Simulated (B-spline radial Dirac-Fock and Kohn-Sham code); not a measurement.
# Core-level shifts of mendelevium with charge state

Model: multi-electron Dirac-Fock with separately optimised hole states, Breit and Lamb-shift corrections added in first order. Program: a radial B-spline solver. Each ion is free and in its tabulated ground configuration. Correlation and solid-state effects are left out.

Reference: Md⁶⁷⁺, [Ar] 3d10 4s2 4p4, with K (1s) 149915.0 eV, L2 (2p1/2) 31791.5 eV, M4 (3d3/2) 9032.0 eV, M5 (3d5/2) 8743.3 eV, N1 (4s) 5597.9 eV. Shifts from it, in eV (a dash: the subshell is empty, belongs to an open shell averaged over j, or its hole state is left out as unreliable):

```csv
ion,configuration,K (1s),L2 (2p1/2),M4 (3d3/2),M5 (3d5/2),N1 (4s)
Md⁶⁸⁺,[Ar] 3d10 4s2 4p3,+143.2,–,+113.1,+112.2,+83.5
Md⁶⁹⁺,[Ar] 3d10 4s2 4p2,+287.6,+260.8,+226.9,+225.1,+167.5
Md⁷⁰⁺,[Ar] 3d10 4s2 4p1,+433.1,+392.9,+341.4,+338.7,+251.9
Md⁷¹⁺,[Ar] 3d10 4s2,?,?,?,?,?
Md⁷²⁺,[Ar] 3d10 4s1,+726.9,+663.1,+576.2,+571.5,+434.6
```

Problem. Give the missing shifts for Md⁷¹⁺.

Solution. K (1s) +579.9, L2 (2p1/2) +525.9, M4 (3d3/2) +456.7, M5 (3d5/2) +453.1, N1 (4s) +336.7 (eV).

Values without a named source are computed, but for edge energies of neutral atoms, which are taken from tables.
